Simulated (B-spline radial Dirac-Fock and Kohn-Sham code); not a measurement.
## Levels of muonic ²⁵²Es

Nucleus: ²⁵²Es, Fermi distribution (skin thickness 2.3 fm), rms radius 5.8505 fm (empirical formula).

Model: the Dirac equation of a negative muon with reduced mass in the field of a spherical finite nucleus, with the Uehling potential to all orders; nuclear polarisation, deformation, hyperfine structure, self-energy, higher-order vacuum polarisation, relativistic recoil and electron screening are left out. Program: a radial atomic solver. For strongly deformed nuclei the low levels mix with nuclear rotations, which this model lacks.

| level | binding (keV) | point nucleus, no QED (keV) | vacuum polarisation (keV) | ⟨r⟩ (fm) |
| --- | --- | --- | --- | --- |
| 1s1/2 | 13490 | 32590 | 82.391 | 7.7 |
| 2s1/2 | 4909 | 8488 | 26.888 | 21.4 |
| 2p1/2 | 6815 | 8488 | 46.308 | 13.2 |
| 2p3/2 | 6544 | 7131 | 42.962 | 13.9 |
| 3s1/2 | 2465 | 3611 | 11.044 | 42.9 |
| 3p1/2 | 3062 | 3611 | 16.063 | 32.3 |
| 3p3/2 | 2994 | 3206 | 15.383 | 33.1 |
| 3d3/2 | 3203 | 3206 | 17.500 | 25.4 |
| 3d5/2 | 3116 | 3108 | 16.114 | 26.5 |

Question: By how much does the finite nuclear size lower the 1s binding energy?

Answer: By 19180 keV, 58.85 % of the point-nucleus value (point value plus vacuum polarisation less the binding energy). The 1s orbit has ⟨r⟩ = 7.7 fm.

Values without a named source are computed, but for edge energies of neutral atoms, which are taken from tables.
